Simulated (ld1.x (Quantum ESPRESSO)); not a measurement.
**Logarithmic derivatives: Sb (Z = 51), PAW**

| Quantity | Value |
| --- | --- |
| Element | Sb (Z = 51) |
| Generator | ld1.x (Quantum ESPRESSO) 7.5 |
| Type | PAW |
| Functional | PBE |
| Relativity | fully relativistic |
| Frozen core | [Ar] 3d10 |
| Valence charge | 23 |
| Reference configuration | 4s2 4p6 4d10 5s2 5p3 |
| Partial waves | 4s (bound): rcut 1.00, rcutus 1.35 bohr; 5s (bound): rcut 1.00, rcutus 1.35 bohr; 4p (bound): rcut 1.20, rcutus 1.50 bohr; 5p (bound): rcut 1.20, rcutus 1.50 bohr; 4d (bound): rcut 0.95, rcutus 1.10 bohr; 4d channel at -2.05 Ry: rcut 0.95, rcutus 1.10 bohr |
| Local potential | all-electron potential smoothed inside 1.40 bohr (lloc = -1) |
| Core correction | Bessel-smoothed model core inside 0.55 bohr |
| Augmentation charge | BESSEL, radius 0.70 bohr |

Open shells are filled in proportion to 2j + 1 (rel_dist='average').

The phase is arctan(r·u′/u) with u = r·R(r), unwrapped; energies in Ry, scanned from -13 to 5 Ry. A pole is an energy at which the radial function vanishes at the test radius. The pseudo phase is shifted by a multiple of π to meet the all-electron one at the reference energy, and phase errors are pseudo minus all-electron; the curves can meet again beyond the range given. Levels narrower than the energy grid can be missing from the lists of poles.

Problem. For each channel, where are the poles, and over which energies does the pseudopotential scatter like the atom?

Solution.

| channel | radius (bohr) | reference energy (Ry) | poles, all-electron | poles, pseudo | unbroken range about the reference energy with phases within 0.05 rad | phase error 1 Ry above the reference energy (rad) |
| --- | --- | --- | --- | --- | --- | --- |
| s | 1.65 | -0.94 | -10.71 | -10.71 | the whole range | -0.000 |
| p1/2 | 1.65 | -0.39 | -7.57 | -7.55, 3.61 | -0.5 to 0.0 | -0.380 |
| p3/2 | 1.65 | -0.34 | -6.86 | -6.84, -1.24 | -1.0 to 0.6 | -0.048 |
| d3/2 | 1.65 | -2.52 | -1.55 | -1.55 | the whole range | -0.000 |
| d5/2 | 1.65 | -2.42 | -1.42 | -1.42 | the whole range | -0.000 |

The ghost test of this file was not conclusive.

Phases in the p1/2 channel:

```tsv
E (Ry)	all-electron	pseudo
-13.00	1.372	1.383
-12.04	1.358	1.370
-11.08	1.337	1.352
-10.12	1.304	1.322
-9.16	1.219	1.246
-8.20	-0.234	-0.156
-7.24	-1.650	-1.640
-6.28	-1.741	-1.722
-5.32	-1.787	-1.762
-4.36	-1.827	-1.794
-3.40	-1.870	-1.830
-2.44	-1.925	-1.876
-1.48	-2.004	-1.949
-0.52	-2.129	-2.217
0.44	-2.361	-2.598
1.40	-2.840	-4.012
2.36	-3.581	-4.527
3.32	-4.092	-4.684
4.28	-4.338	-4.764
```

Time and hardware: the run behind this took 2.3 s of wall time on one thread (processor not recorded).
